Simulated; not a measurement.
C3H10SSi can be A, `C[SiH2]C(C)S`, or B, `CC(C)([SiH3])S`.

Calculated with an electronic-structure code (gas phase, PBE0-D4/def2-TZVP geometries, no zero-point term in ΔE). CBS: MP2 limit from def2 TZ/QZ plus the TZ coupled-cluster correction, frozen cores. DFT in def2-TZVPP. B3LYP here is the variant with VWN-RPA as its local correlation; programs differ in this. Each species was taken in one conformer, which may not be the lowest.

A:

Z-matrix (Å, degrees):
```
C
Si 1 1.866
H 1 1.092 2 110.5
H 1 1.092 2 110.4 3 119.9
H 1 1.092 2 111.2 3 -119.7
C 2 1.888 1 111.7 3 -175.3
H 2 1.491 1 110.6 3 -55.2
H 2 1.493 1 110.2 3 64.1
S 6 1.825 2 109.8 1 64.0
C 6 1.523 2 112.9 1 -56.0
H 6 1.094 2 109.4 1 -177.6
H 9 1.343 6 97.6 2 52.5
H 10 1.093 6 110.3 2 -60.1
H 10 1.093 6 111.4 2 -179.8
H 10 1.093 6 111.4 2 59.9
```

B:

```xyz
15

C     0.096   -1.411   -0.448
C     0.224   -0.008    0.135
C     0.495    1.015   -0.964
Si   -1.379    0.449    1.046
S     1.529    0.048    1.405
H    -0.723   -1.458   -1.174
H     1.017   -1.691   -0.971
H    -0.086   -2.156    0.329
H     0.599    2.023   -0.561
H     1.422    0.767   -1.493
H    -0.315    1.017   -1.701
H    -2.486    0.425    0.051
H    -1.276    1.812    1.629
H    -1.666   -0.536    2.120
H     2.550   -0.297    0.598
```

Task: Which isomer does CCSD(T)/CBS put lower? Give the gap. (An estimate is asked.)

Result: The calculation gave: A, by 40.8 kJ/mol.

Task: Give E(B) − E(A) in kJ/mol with PBE0-D4, B2PLYP, B3LYP-D4, HF/def2-TZVPP, B3LYP, r2SCAN-D4, MP2/def2-TZVPP. (An estimate is asked.)

Result: The calculation gave: PBE0-D4 44.5, B2PLYP 44.2, B3LYP-D4 44.1, HF/def2-TZVPP 46.6, B3LYP 48.0, r2SCAN-D4 45.5, MP2/def2-TZVPP 37.8. None reverses the order clearly.

Largest T1 diagnostic: 0.010.

The D4 term adds −3.9 kJ/mol with B3LYP and −1.8 kJ/mol with PBE0; it sums over pairs of atoms, weighted by their polarisabilities, and B3LYP, whose exchange is more repulsive, gets the larger term. In def2-TZVPP, CCSD(T) changes the Hartree–Fock value by −7.4 kJ/mol (the triples alone add −1.7 kJ/mol) and MP2 changes it by −8.7 kJ/mol.

Wall times of runs on species here (15 atoms): PBE0-D4/def2-TZVPP single point (2 runs), 2.9 to 4.2 s each; r2SCAN-D4/def2-TZVPP single point (2 runs), 3.2 to 4.5 s each; B3LYP-D4/def2-TZVPP single point (2 runs), 3.6 to 4.9 s each; CCSD(T)/def2-TZVPP single point (2 runs), 5 to 5.5 s each; PBE0-D4/def2-TZVP relaxation (2 runs), 12 to 15 s each. They ran on one NVIDIA H100 GPU, with 2 threads of AMD EPYC 7R13. The hosts and some GPUs were shared, so the times are rough. The program was a development build.
